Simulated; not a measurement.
Isolated molecules relaxed with PBE0-D4/def2-TZVP; ΔE leaves out vibrations. CCSD(T)/CBS adds triple-zeta CCSD(T) − MP2 to the extrapolated MP2 energy (def2 sets, frozen cores). This one scheme is used for every species. For Br outer-core shells are correlated without core-valence functions, which leaves a few kJ/mol of doubt a bond. Scalar relativity is left out up to krypton. Each species was taken in one conformer, which may not be the lowest.

Reaction (ligand exchange at a B–N bond): `CCB(N)Br` + H₂S → `CCB(S)Br` + NH₃

| species | CCSD(T)/CBS(def2) energy (Eh) |
| --- | --- |
| `CCB(N)Br` | -2733.23996 |
| H₂S | -398.97279 |
| `CCB(S)Br` | -3075.68551 |
| NH₃ | -56.50880 |

Task: Work out ΔE.

Result: ΔE = (-3075.68551) + (-56.50880) − (-2733.23996) − (-398.97279) = 0.01844 Eh = +48.4 kJ/mol.

Largest T1 diagnostic among the species: 0.011.

From BLYP to BHLYP (50 % exact exchange), in def2-TZVPP and without D4, ΔE moves by +7.2 kJ/mol. In def2-TZVPP, CCSD(T) changes the Hartree–Fock value by −15.5 kJ/mol (the triples alone add −3.9 kJ/mol) and MP2 changes it by −20.1 kJ/mol. Leaving LDA and LC-ωPBE aside and taking each functional with its dispersion term where it has one, the values, not all of them listed here, spread over 18.4 kJ/mol, from revPBE-D4 to CAM-B3LYP-D4. LDA lies +6.7 kJ/mol from PBE without D4.

Wall-clock times of runs on species here (3 to 12 atoms): revPBE-D4/def2-TZVPP single point (4 runs), 0.15 to 2.8 s each; CCSD(T)/def2-TZVPP single point (4 runs), 0.3 s to 6.1 min each. They ran on 2 to 4 threads of various AMD EPYC and Arm Neoverse processors (where recorded). Some hosts were shared with other jobs. The program was a development build.
